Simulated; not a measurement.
Input file:

```yaml
crystal:
  periodic: [false, false, false]
  atoms:
    - { symbol: Sn, position_ang: [0.0, 0.0, 0.0] }
    - { symbol: H, position_ang: [0.0, 0.0, 1.99] }
    - { symbol: H, position_ang: [1.6408, 0.0, -0.5794] }
    - { symbol: H, position_ang: [-0.8195, 1.4198, -0.5794] }
    - { symbol: Cl, position_ang: [-1.1351, -1.9666, -0.8025] }
    - { symbol: Si, position_ang: [0.0, 0.0, 3.75] }
    - { symbol: H, position_ang: [-0.7436, -1.1581, 4.2374] }
    - { symbol: H, position_ang: [1.3747, -0.0649, 4.2374] }
    - { symbol: H, position_ang: [-0.6311, 1.223, 4.2374] }
magnetization:
  spin_polarized: true
  initial_magnetization: 1
basis:
  gaussian: { orbitals: def2-SVP }
hamiltonian:
  xc: revpbe
relax:
  f_tol: 0.15
  max_steps: 25
  restrain:
    - { distance: [1, 5], at: 1.46, k: 30.0 }
    - { distance: [0, 1], at: 2.94, k: 30.0 }
output:
  orbitals: {}
```

Command:

```bash
$ dft run input.yaml --threads 4 --pin off --max-ram 5120MiB --backend cpu --events-out ev --progress --plain --runs-dir out
```

Hardware: 4 threads of Arm Neoverse V2, on a shared host.

Question: Roughly how long does this run take, and how much memory?

Answer: 10 s, with a peak of 0.16 GiB, for 6 ionic steps.
